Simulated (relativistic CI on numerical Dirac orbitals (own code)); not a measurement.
# Ac II: what numerical and physical settings do to a radial Dirac CI calculation

Reference input:

```
atom Ac  Z=89  charge=1  electrons=88
nucleus A=227  rms_radius_fm=5.6697
hamiltonian dirac-coulomb  breit=on  qed=on  c_scale=1
orbitals kli  potential=per-configuration
slater_scale 1
correlation none
mixing on
grid step=0.0125 r_max=161.8
scf mixing=0.4 start=green max_iterations=150 tolerance=2e-08 node_fill=0.05
configurations
  [Rn] 7s2
  [Rn] 6d 7s
  [Rn] 6d2
end
```

Computed lowest total energy -25705.52151 Ha, first excitation 5072.1 cm⁻¹, 36 SCF steps. Runs with settings changed; * marks those that are bad on purpose (the QED terms keep the true α when c is scaled):

| Changed | Outcome | Lowest level | ΔE (Ha) | First excitation (cm⁻¹) | SCF steps | Message |
| --- | --- | --- | --- | --- | --- | --- |
| QED terms off | converged | 7s² ¹S0 | -23.3 | 5198.3 | 36 |  |
| SCF mixing 0.9 | converged | 7s² ¹S0 | -4.44e-10 | 5072.1 | 31 |  |
| start potential thomas-fermi | converged | 7s² ¹S0 | 3.33e-09 | 5072.1 | 36 |  |
| speed of light × 2, Breit term off | converged | 6d² ³F2 | 1570 | 438.5 | 39 |  |
| charge 3 * | refused |  |  |  | 0 | configuration [Rn] 7s2 has 88 electrons, the ion has 86 |
| speed of light × 0.2 * | not converged |  |  |  | 1 | SCF of 1s2 2s2 2p6 3s2 3p6 3d10 4s2 4p6 4d10 4f14 5s2 5p6 5d10 6s2 6p6 7s2 stopped: an orbital could not be found |

With so few configurations and no correlation, terms lie too far apart (by 10 to 50 % near neutrality), their order can be wrong, and levels of other configurations are missing.
